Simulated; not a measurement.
`[GeH3][CH]1BOB1` + `[NH2][GeH2][F]` → `[F][GeH2][NH][GeH3]` + `B1CBO1` at 500 K and 1 bar (ligand exchange at a Ge–C bond).

Calculated with an electronic-structure code (gas phase, PBE0-D4/def2-TZVP geometries, no zero-point term in ΔE). CBS: MP2 limit from def2 TZ/QZ plus the TZ coupled-cluster correction, frozen cores. For Ge outer-core shells are correlated without core-valence functions, which leaves a few kJ/mol of doubt a bond. Scalar relativity is left out up to krypton. Each species was taken in one conformer, which may not be the lowest.

```csv
species,CCSD(T)/CBS energy (Eh),H − E (kJ/mol),S (J/(mol·K))
`[GeH3][CH]1BOB1`,-2242.59154,230.3,404.7
`[NH2][GeH2][F]`,-2233.06137,149.2,340.4
`[F][GeH2][NH][GeH3]`,-4310.37685,200.2,436.1
`B1CBO1`,-165.27505,176.7,312.5
```

H − E and S are ideal-gas, rigid-rotor, harmonic terms from PBE0-D4/def2-TZVP, for one conformer and one mirror image of each species. 1 Eh = 2625.50 kJ/mol, R = 8.31446 J/(mol·K).

Q: By hand: ΔE, ΔH, ΔS and ΔG.

A: ΔE = (-4310.37685) + (-165.27505) − (-2242.59154) − (-2233.06137) = 0.00101 Eh = 2.7 kJ/mol. Δ(H − E) = 200.2 + 176.7 − 230.3 − 149.2 = -2.6, so ΔH = 0.1 kJ/mol. ΔS = 436.1 + 312.5 − 404.7 − 340.4 = 3.5 J/(mol·K). ΔG = 0.1 − 500 × (3.5)/1000 = -1.6 kJ/mol.

Q: By hand: the equilibrium constant, and the temperature at which ΔG would vanish if ΔH and ΔS stayed fixed.

A: log₁₀ K = −ΔG/(RT ln 10) = 0.2. ΔG = 0 at ΔH/ΔS = 29 K, though so small a ΔH makes that figure unsure.

TΔS isn't small against ΔH here. The sign of ΔG lies within the doubt. A doubt of 5 kJ/mol in ΔE shifts log₁₀ K by 0.5 here. Other conformers and mirror images would add mixing entropy, several J/(mol·K) or more a flexible species. Modes under 60 cm⁻¹, often nearly free rotors, make the harmonic entropy too high. These are equilibria of isolated gas molecules and say nothing of rates. Largest T1 diagnostic: 0.014 (customary marks: 0.02 for closed shells, 0.045 for open ones).

Wall times of runs on species here (7 to 11 atoms): PBE0-D4/def2-TZVP relaxation (4 runs), 17 to 21 s each on 2 to 4 threads, plus one NVIDIA H100 GPU for one of the runs; PBE0-D4/def2-TZVP vibrational analysis (4 runs), 45 to 98 s each on 2 to 4 threads, plus one NVIDIA H100 GPU for one of the runs. They ran on various AMD EPYC, Arm Neoverse and Intel Xeon processors. The hosts and some GPUs were shared, and the program was a development build.
